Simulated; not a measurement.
**Ligand exchange: SiH(CH3)Cl2 + SiH3(CF3) → Si(CH3)(SiH3)Cl2 + CHF3**

Species: SiH(CH3)Cl2 (methyldichlorosilane), singlet; SiH3(CF3), singlet; Si(CH3)(SiH3)Cl2, singlet; CHF3 (trifluoromethane) `FC(F)F`, singlet. The partners trade H for SiH3: Si–H and C–SiH3 bonds give way to Si–SiH3 and C–H.

Shapes, held fixed at every level: PBE0-D4/def2-TZVP. Programs: an electronic-structure code. The zero-point and thermal change to 298 K, harmonic and unscaled (PBE0-D4/def2-TZVP), is +9.5 kJ/mol.

Estimate ΔH(298 K) of this reaction.

The highest level, CCSD(T)/CBS estimate, gives ΔH(298 K) = -23.8 kJ/mol; the levels span -26.3 to -16.7. The column of differences is taken from that level and isn't an error. No measured value is set beside it here. The CBS estimate extrapolates MP2 from def2-TZVPP and def2-QZVPP and adds CCSD(T) − MP2 in the triple-zeta set, cores frozen.

```json
{"level": "B3LYP-D4/def2-TZVPP", "kind": "global hybrid", "ΔH(298 K) (kJ/mol)": "-24.6", "less CCSD(T)/CBS estimate": "-0.8"}
{"level": "wB97M-V/def2-TZVPP", "kind": "range-separated hybrid", "ΔH(298 K) (kJ/mol)": "-16.7", "less CCSD(T)/CBS estimate": "+7.1"}
{"level": "wB97X-V/def2-TZVPP", "kind": "range-separated hybrid", "ΔH(298 K) (kJ/mol)": "-21.3", "less CCSD(T)/CBS estimate": "+2.5"}
{"level": "MP2/def2-TZVPP", "kind": "perturbation theory", "ΔH(298 K) (kJ/mol)": "-26.3", "less CCSD(T)/CBS estimate": "-2.5"}
{"level": "CCSD(T)/def2-SVP", "kind": "coupled cluster or CI", "ΔH(298 K) (kJ/mol)": "-26.2", "less CCSD(T)/CBS estimate": "-2.4"}
{"level": "CCSD/def2-TZVPP", "kind": "coupled cluster or CI", "ΔH(298 K) (kJ/mol)": "-25.3", "less CCSD(T)/CBS estimate": "-1.5"}
{"level": "CCSD(T)/CBS estimate", "kind": "coupled cluster or CI", "ΔH(298 K) (kJ/mol)": "-23.8", "less CCSD(T)/CBS estimate": "0.0"}
```

Time and hardware: 24 of the runs behind this (inputs of 5 to 11 atoms) needed 0.5 s to 3.5 min of wall time each (median 7.3 s), on 2 to 4 threads of Arm Neoverse V2 (where recorded). For example: CCSD(T)/def2-SVP single point (4 runs), 0.5 to 5.5 s each; wB97X-V/def2-TZVPP single point (4 runs), 1.8 to 11 s each; wB97M-V/def2-TZVPP single point (4 runs), 2.4 to 16 s each; PBE0-D4/def2-TZVP vibrational analysis (4 runs), 11 s to 3.2 min each. This isn't a like-for-like benchmark. Some hosts were shared, so the times are rough. The program was a development build.
